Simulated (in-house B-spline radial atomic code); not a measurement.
Inner levels of plutonium as electrons are removed. A shift is the extra binding of the orbital against the neutral atom ([Rn] 5f5/2(6) 7s2). The density at the nucleus is averaged over the nuclear charge. Computed with a B-spline radial code for spherical atoms: Dirac-Hartree-Fock, jj configuration that fills j = l - 1/2 first, finite nuclei.

A number in brackets counts the electrons of a j subshell.

```json
{"ion": "Pu63+", "configuration": "[Ar] 3d10 4s2 4p1/2(1)", "shift of 2s1/2 (eV)": "3889.83", "shift of 1s1/2 (eV)": "3962.34", "shift of 2p1/2 (eV)": "3907.48", "radius of 2s1/2 (bohr)": "0.054556", "radius of 1s1/2 (bohr)": "0.013225", "radius of 2p1/2 (bohr)": "0.04409", "Σ<r²> (bohr²)": "0.67024"}
{"ion": "Pu64+", "configuration": "[Ar] 3d10 4s2", "shift of 2s1/2 (eV)": "4012.25", "shift of 1s1/2 (eV)": "4101.64", "shift of 2p1/2 (eV)": "4029.91", "radius of 2s1/2 (bohr)": "0.054541", "radius of 1s1/2 (bohr)": "0.013224", "radius of 2p1/2 (bohr)": "0.044084", "Σ<r²> (bohr²)": "0.58396"}
{"ion": "Pu65+", "configuration": "[Ar] 3d10 4s1", "shift of 2s1/2 (eV)": "4129.2", "shift of 1s1/2 (eV)": "4232.47", "shift of 2p1/2 (eV)": "4151.12", "radius of 2s1/2 (bohr)": "0.054537", "radius of 1s1/2 (bohr)": "0.013224", "radius of 2p1/2 (bohr)": "0.044073", "Σ<r²> (bohr²)": "0.4961"}
{"ion": "Pu66+", "configuration": "[Ar] 3d10", "shift of 2s1/2 (eV)": "4246.96", "shift of 1s1/2 (eV)": "4364.36", "shift of 2p1/2 (eV)": "4273.24", "radius of 2s1/2 (bohr)": "0.054532", "radius of 1s1/2 (bohr)": "0.013224", "radius of 2p1/2 (bohr)": "0.044062", "Σ<r²> (bohr²)": "0.40945"}
{"ion": "Pu67+", "configuration": "[Ar] 3d3/2(4) 3d5/2(5)", "shift of 2s1/2 (eV)": "4461.8", "shift of 1s1/2 (eV)": "4586.02", "shift of 2p1/2 (eV)": "4493.13", "radius of 2s1/2 (bohr)": "0.054505", "radius of 1s1/2 (bohr)": "0.013224", "radius of 2p1/2 (bohr)": "0.044045", "Σ<r²> (bohr²)": "0.38558"}
{"ion": "Pu68+", "configuration": "[Ar] 3d3/2(4) 3d5/2(4)", "shift of 2s1/2 (eV)": "4678.73", "shift of 1s1/2 (eV)": "4810.07", "shift of 2p1/2 (eV)": "4715.27", "radius of 2s1/2 (bohr)": "0.054478", "radius of 1s1/2 (bohr)": "0.013224", "radius of 2p1/2 (bohr)": "0.044028", "Σ<r²> (bohr²)": "0.36225"}
{"ion": "Pu69+", "configuration": "[Ar] 3d3/2(4) 3d5/2(3)", "shift of 2s1/2 (eV)": "4897.74", "shift of 1s1/2 (eV)": "5036.5", "shift of 2p1/2 (eV)": "4939.66", "radius of 2s1/2 (bohr)": "0.05445", "radius of 1s1/2 (bohr)": "0.013224", "radius of 2p1/2 (bohr)": "0.044011", "Σ<r²> (bohr²)": "0.33945"}
{"ion": "Pu70+", "configuration": "[Ar] 3d3/2(4) 3d5/2(2)", "shift of 2s1/2 (eV)": "5118.83", "shift of 1s1/2 (eV)": "5265.32", "shift of 2p1/2 (eV)": "5166.29", "radius of 2s1/2 (bohr)": "0.054422", "radius of 1s1/2 (bohr)": "0.013224", "radius of 2p1/2 (bohr)": "0.043993", "Σ<r²> (bohr²)": "0.31716"}
{"ion": "Pu71+", "configuration": "[Ar] 3d3/2(4) 3d5/2(1)", "shift of 2s1/2 (eV)": "5342", "shift of 1s1/2 (eV)": "5496.52", "shift of 2p1/2 (eV)": "5395.16", "radius of 2s1/2 (bohr)": "0.054393", "radius of 1s1/2 (bohr)": "0.013224", "radius of 2p1/2 (bohr)": "0.043974", "Σ<r²> (bohr²)": "0.29537"}
{"ion": "Pu72+", "configuration": "[Ar] 3d3/2(4)", "shift of 2s1/2 (eV)": "5567.22", "shift of 1s1/2 (eV)": "5730.11", "shift of 2p1/2 (eV)": "5626.27", "radius of 2s1/2 (bohr)": "0.054363", "radius of 1s1/2 (bohr)": "0.013224", "radius of 2p1/2 (bohr)": "0.043955", "Σ<r²> (bohr²)": "0.27406"}
{"ion": "Pu73+", "configuration": "[Ar] 3d3/2(3)", "shift of 2s1/2 (eV)": "5803.3", "shift of 1s1/2 (eV)": "5977.76", "shift of 2p1/2 (eV)": "5861.99", "radius of 2s1/2 (bohr)": "0.054327", "radius of 1s1/2 (bohr)": "0.013224", "radius of 2p1/2 (bohr)": "0.043914", "Σ<r²> (bohr²)": "0.25436"}
{"ion": "Pu74+", "configuration": "[Ar] 3d3/2(2)", "shift of 2s1/2 (eV)": "6041.58", "shift of 1s1/2 (eV)": "6228.03", "shift of 2p1/2 (eV)": "6099.94", "radius of 2s1/2 (bohr)": "0.054291", "radius of 1s1/2 (bohr)": "0.013224", "radius of 2p1/2 (bohr)": "0.043872", "Σ<r²> (bohr²)": "0.23511"}
{"ion": "Pu75+", "configuration": "[Ar] 3d3/2(1)", "shift of 2s1/2 (eV)": "6282.07", "shift of 1s1/2 (eV)": "6480.95", "shift of 2p1/2 (eV)": "6340.13", "radius of 2s1/2 (bohr)": "0.054254", "radius of 1s1/2 (bohr)": "0.013224", "radius of 2p1/2 (bohr)": "0.04383", "Σ<r²> (bohr²)": "0.2163"}
{"ion": "Pu76+", "configuration": "[Ne] 3s2 3p6", "shift of 2s1/2 (eV)": "6524.76", "shift of 1s1/2 (eV)": "6736.51", "shift of 2p1/2 (eV)": "6582.55", "radius of 2s1/2 (bohr)": "0.054216", "radius of 1s1/2 (bohr)": "0.013224", "radius of 2p1/2 (bohr)": "0.043786", "Σ<r²> (bohr²)": "0.1979"}
{"ion": "Pu77+", "configuration": "[Ne] 3s2 3p1/2(2) 3p3/2(3)", "shift of 2s1/2 (eV)": "6744.31", "shift of 1s1/2 (eV)": "6991.02", "shift of 2p1/2 (eV)": "6812.45", "radius of 2s1/2 (bohr)": "0.054178", "radius of 1s1/2 (bohr)": "0.013223", "radius of 2p1/2 (bohr)": "0.043748", "Σ<r²> (bohr²)": "0.1737"}
{"ion": "Pu78+", "configuration": "[Ne] 3s2 3p1/2(2) 3p3/2(2)", "shift of 2s1/2 (eV)": "6965.33", "shift of 1s1/2 (eV)": "7247.57", "shift of 2p1/2 (eV)": "7044", "radius of 2s1/2 (bohr)": "0.05414", "radius of 1s1/2 (bohr)": "0.013222", "radius of 2p1/2 (bohr)": "0.043709", "Σ<r²> (bohr²)": "0.14986"}
{"ion": "Pu79+", "configuration": "[Ne] 3s2 3p1/2(2) 3p3/2(1)", "shift of 2s1/2 (eV)": "7187.84", "shift of 1s1/2 (eV)": "7506.16", "shift of 2p1/2 (eV)": "7277.18", "radius of 2s1/2 (bohr)": "0.054102", "radius of 1s1/2 (bohr)": "0.01322", "radius of 2p1/2 (bohr)": "0.04367", "Σ<r²> (bohr²)": "0.12638"}
{"ion": "Pu80+", "configuration": "[Ne] 3s2 3p1/2(2)", "shift of 2s1/2 (eV)": "7411.83", "shift of 1s1/2 (eV)": "7766.77", "shift of 2p1/2 (eV)": "7512.01", "radius of 2s1/2 (bohr)": "0.054063", "radius of 1s1/2 (bohr)": "0.013219", "radius of 2p1/2 (bohr)": "0.04363", "Σ<r²> (bohr²)": "0.10325"}
{"ion": "Pu81+", "configuration": "[Ne] 3s2 3p1/2(1)", "shift of 2s1/2 (eV)": "7660.4", "shift of 1s1/2 (eV)": "8076.51", "shift of 2p1/2 (eV)": "7760", "radius of 2s1/2 (bohr)": "0.054005", "radius of 1s1/2 (bohr)": "0.013217", "radius of 2p1/2 (bohr)": "0.043628", "Σ<r²> (bohr²)": "0.084786"}
{"ion": "Pu82+", "configuration": "[Ne] 3s2", "shift of 2s1/2 (eV)": "7910.71", "shift of 1s1/2 (eV)": "8388.98", "shift of 2p1/2 (eV)": "8009.79", "radius of 2s1/2 (bohr)": "0.053947", "radius of 1s1/2 (bohr)": "0.013214", "radius of 2p1/2 (bohr)": "0.043589", "Σ<r²> (bohr²)": "0.066625"}
{"ion": "Pu83+", "configuration": "[Ne] 3s1", "shift of 2s1/2 (eV)": "8136.99", "shift of 1s1/2 (eV)": "8666.69", "shift of 2p1/2 (eV)": "8252.76", "radius of 2s1/2 (bohr)": "0.053946", "radius of 1s1/2 (bohr)": "0.013213", "radius of 2p1/2 (bohr)": "0.043549", "Σ<r²> (bohr²)": "0.046297"}
{"ion": "Pu84+", "configuration": "[He] 2s2 2p6", "shift of 2s1/2 (eV)": "8364.5", "shift of 1s1/2 (eV)": "8946.29", "shift of 2p1/2 (eV)": "8497.17", "radius of 2s1/2 (bohr)": "0.053915", "radius of 1s1/2 (bohr)": "0.013212", "radius of 2p1/2 (bohr)": "0.043509", "Σ<r²> (bohr²)": "0.026227"}
```

Timing: 23 timed runs behind this took 0.14 to 1.7 s of wall time each (median 0.37 s), on one thread (processor not recorded).
